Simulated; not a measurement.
Computed with an electronic-structure code on PBE0-D4/def2-TZVP structures; ΔE is electronic, products minus reactants. CCSD(T)/CBS adds triple-zeta CCSD(T) − MP2 to the extrapolated MP2 energy (def2 sets, frozen cores). This one scheme is used for every species. def2 core potentials past Kr. For Sn outer-core shells are correlated without core-valence functions, which leaves a few kJ/mol of doubt a bond. Each species was taken in one conformer, which may not be the lowest.

Reaction (ligand exchange at the Sn–C bond): `[CH3][SnH]([CH3])[Cl]` + NH₃ → `[CH3][SnH]([NH2])[Cl]` + CH₄

```tsv
species	CCSD(T)/CBS(def2) energy (Eh)
`[CH3][SnH]([CH3])[Cl]`	-754.17727
NH₃	-56.50880
`[CH3][SnH]([NH2])[Cl]`	-770.22867
CH₄	-40.46206
```

(1) Work out ΔE.

Largest T1 diagnostic among the species: 0.011.

Results:

(1) ΔE = (-770.22867) + (-40.46206) − (-754.17727) − (-56.50880) = -0.00466 Eh = -12.2 kJ/mol.

In def2-TZVPP, CCSD(T) changes the Hartree–Fock value by +7.8 kJ/mol (the triples alone add +0.0 kJ/mol) and MP2 changes it by +7.9 kJ/mol. At CCSD(T), def2-SVP lies −5.8 kJ/mol from the extrapolated value and def2-TZVPP +0.3 kJ/mol.

Wall times of runs on species here (4 to 11 atoms): PBE0-D4/def2-TZVPP single point (4 runs), 0.25 to 2.8 s each; CCSD(T)/def2-TZVPP single point (4 runs), 0.55 s to 2.7 min each. They ran on 2 to 4 threads of various AMD EPYC and Arm Neoverse processors (where recorded). Some hosts were shared with other jobs. The program was a development build.
